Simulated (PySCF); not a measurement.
Species: C₄H₁₀B (charge -1).
Numbering: `[BH3-:1][CH:2]1[CH2:3][CH2:4][CH2:5]1`

The computed photoelectron lines, unassigned: B 1s: 187.41 eV; C 1s: 284.42 (area 1), 285.61 (area 2), 286.20 (area 1) eV.

Method: delta-SCF UKS SCAN, pcX-2 on the ionised atom, pcseg-1 elsewhere, spin-free X2C (PySCF 2.14.0). Isolated species at its PBE0-D3(BJ)/def2-SVP geometry (one conformer only). The geometry's basis has no diffuse functions, a weakness for an anion.

Q: Which carbon gives which C 1s line?

A: 284.42 eV: C2 (sp3 carbon bound to boron); 285.61 eV: C3/C5 (four-membered-ring carbon); 286.20 eV: C4 (four-membered-ring carbon). The listed C 1s values span 1.78 eV, from C2 (bonded to 2 C, H and B) to C4 (bonded to 2 C and 2 H).

Bonded neighbours of each site: B1: C and 3 H; C2: 2 C, H and B; C3/C5: 2 C and 2 H; C4: 2 C and 2 H.

Q: Express the binding energy of C 1s of C3/C5 in atomic units and per mole.

A: 285.61 eV = 10.4960 Eh = 27557 kJ/mol.

Atoms equivalent by their bonding share one computed value, that of the first of them. The species carries charge -1, so core ionisation leaves a neutral species. The basis sets have no added diffuse functions.

The run took 24 s of wall time on one thread, x86-64 server, no GPU, on a shared host.
